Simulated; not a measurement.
Polarisabilities and homonuclear dispersion coefficients (atomic units). Calculated with a radial shooting solver on a logarithmic mesh with Libxc functionals: scalar-relativistic Kohn-Sham, LDA (Slater exchange, VWN5 correlation), spin-polarised, spherical densities, finite nucleus; open shells are filled with parallel spins first (spin-orbit coupling, left out, can overturn this in heavy ions); Fermi nuclear charge, rms radius of each element as measured or else 0.836 A^(1/3) + 0.57 fm. Response by self-consistent Sternheimer equations with the Hartree and adiabatic LDA kernel, the relativistic mass of each level held fixed and spin-orbit coupling left out. For heavy and open-shell atoms this level of theory can miss by tens of per cent. "Uncoupled" leaves out the induced potential. Quadrupole and octupole values are given only where no p, d or f shell is open.

species,configuration,alpha1 (bohr^3),"alpha1, uncoupled",alpha2 (bohr^5),alpha3 (bohr^7),C6,C8,recommended alpha1
Rn,[Rn],35.61,60.11,305.0,5695,440.1,19480,35 +/- 2
Rn+,[Hg] 6p5,22.44,37.26,-,-,229.5,-,-
Rn2+,[Hg] 6p4,15.41,25.29,-,-,132.3,-,-
Rn3+,[Hg] 6p3,11.01,18.03,-,-,80.17,-,-
Rn4+,[Hg] 6p2,8.157,13.65,-,-,50.72,-,-
Rn5+,[Hg] 6p1,6.089,10.54,-,-,32.44,-,-
Rn6+,[Hg],4.545,8.223,7.597,31.59,20.78,204.7,-

Recommended values: Schwerdtfeger and Nagle, table of static dipole polarisabilities (2023 update), measured or computed.

Timing: 7 timed runs behind this took 1.8 to 2.1 s of wall time each (median 2 s), on one thread (processor not recorded).
